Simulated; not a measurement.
Mg5+, 7 electrons, occupied as [He] 2s1 2p3 3s1 (not the ground configuration).

Calculated with a radial shooting solver on a logarithmic mesh with Libxc functionals: Dirac Kohn-Sham, PBE, spin-unpolarised, spherical densities, finite nucleus; open shells fill j = l - 1/2 first; Fermi nuclear charge, rms radius 3.057 fm.

Energy parts (eV):
total: -4950.504
kinetic: 4963.192
electron-nucleus: -10938.302
Hartree: 1351.687
exchange-correlation: -327.081

Orbitals (lengths in bohr, moments of r in powers of bohr; <r^-3> diverges for s and p1/2; r(max) is where P^2 peaks):
| orbital | occ. | eigenvalue (eV) | <r^2> | r(max) | <r^-3> |
|---|---|---|---|---|---|
| 1s1/2 | 2 | -1432.303 | 0.02283 | 0.08498 | - |
| 2s1/2 | 1 | -211.1988 | 0.4434 | 0.5100 | - |
| 2p1/2 | 2 | -182.2628 | 0.3787 | 0.4259 | - |
| 2p3/2 | 1 | -181.8357 | 0.3804 | 0.4270 | 36.56 |
| 3s1/2 | 1 | -68.8360 | 3.099 | 1.526 | - |

The highest occupied level is 3s1/2 at -68.836 eV. Summed over all electrons, <r^2> = 4.726 bohr^2, which gives a Langevin (diamagnetic) susceptibility term of -3.74 x 10^-6 cm^3/mol.

Timing: the calculation behind this took 0.06 s on one thread (processor not recorded).
